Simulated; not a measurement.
The numbers below are computed, except where a source is named.
All-electron atom: Eu24+ in [Kr] 4d3.

Code: a radial shooting solver on a logarithmic mesh with Libxc functionals. Model: scalar-relativistic Kohn-Sham, BLYP, spin-unpolarised, spherical densities, point nucleus.

Energy parts (Ry):
| part | energy |
|---|---|
| total | -21175.1931 |
| kinetic | 22727.1256 |
| electron-nucleus | -49416.4656 |
| Hartree | 5943.9898 |
| exchange-correlation | -429.8429 |

Orbitals (lengths in bohr, moments of r in powers of bohr):
orbital  occ.  eigenvalue (Ry)      <r>      <r^4>
1s          2        -3610.566  0.02232  1.225e-06
2s          2        -638.8344  0.09507  0.0001955
2p          6        -575.2110  0.08385  0.0001455
3s          2        -181.8544   0.2481   0.007410
3p          6        -162.0479   0.2461   0.007687
3d         10        -135.8564   0.2235   0.006037
4s          2        -73.58041   0.5262     0.1353
4p          6        -66.49574   0.5437     0.1583
4d          3        -56.78527   0.5552     0.1832
5s          0        -39.34268   0.9540      1.379
5p          0        -36.37209   0.9959      1.653

The highest occupied level is 4d at -772.60 eV. Summed over all electrons, <r^2> = 4.903 bohr^2, which gives a Langevin (diamagnetic) susceptibility term of -3.88 x 10^-6 cm^3/mol. The density falls to 0.001 e/bohr^3 at r = 1.40 bohr. For comparison, the ionisation energy in NIST's Atomic Spectra Database is 795 eV (theoretical). In exact Kohn-Sham theory the highest level is minus the ionisation energy, but local and semilocal functionals leave it too shallow, through self-interaction and a potential that decays too fast; potentials with the right tail come closer.

Beside tabulated values, note that spin-unpolarised runs miss the spin-polarisation part of the exchange energy of open shells.

Run time: the run behind this needed 0.09 s of wall time on one thread (processor not recorded).
